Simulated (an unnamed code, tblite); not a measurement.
Cost and result up the ladder for Zr(C5H4Me)H3 (C₆H₁₀Zr) (17 atoms). The state is a singlet with charge 0. Geometry: PBE-D4/def2-SVP.

```csv
atom,x (Å),y (Å),z (Å)
Zr1,-0.742,1.496,-0.107
C2,0.584,-0.607,-0.254
C3,1.650,-0.738,-1.302
C4,0.758,-0.094,1.071
C5,-0.506,-0.134,1.733
C6,-1.464,-0.677,0.830
C7,-0.793,-0.966,-0.398
H8,1.226,-0.660,-2.322
H9,2.150,-1.727,-1.221
H10,2.432,0.038,-1.186
H11,1.702,0.264,1.498
H12,-0.715,0.222,2.750
H13,-2.531,-0.818,1.035
H14,-1.248,-1.390,-1.301
H15,-1.063,1.260,-1.939
H16,0.814,2.473,0.264
H17,-2.254,2.056,0.851
```

The unnamed code on 2 threads of AMD EPYC 7R13 on a shared host and a share (18 GiB) of an NVIDIA H100 80GB HBM3. Times are rough, summed over both states, and most runs start from the orbitals of an earlier one. PBE0-D4/def2-TZVP serves as the yardstick here, not as an exact answer. The other state is a doublet.

In the def2 sets Zr takes a core potential; there is no spin–orbit coupling. The xTB rows come from tblite. LC-ωPBE has ω = 0.4 bohr⁻¹.

Run but left out: PBE-D4/def2-TZVP (charge +1 doublet: an occupied level 0.03 eV above an empty one).

Raw xTB energies of ions are shifted by several eV.

```tsv
level	functions	wall time
GFN2-xTB	43	-
GFN1-xTB	53	-
LC-ωPBE/def2-TZVP	286	6.5 s
PBE0-D4/def2-TZVP	286	6.6 s
```

(1) Estimate what each level gives for the vertical IE (eV).

## Answers

(1) 
```tsv
level	vertical IE (eV)	difference from PBE0-D4/def2-TZVP (eV)
GFN2-xTB	12.59	3.43
GFN1-xTB	13.58	4.42
LC-ωPBE/def2-TZVP	9.31	0.14
PBE0-D4/def2-TZVP	9.16	0.00
```
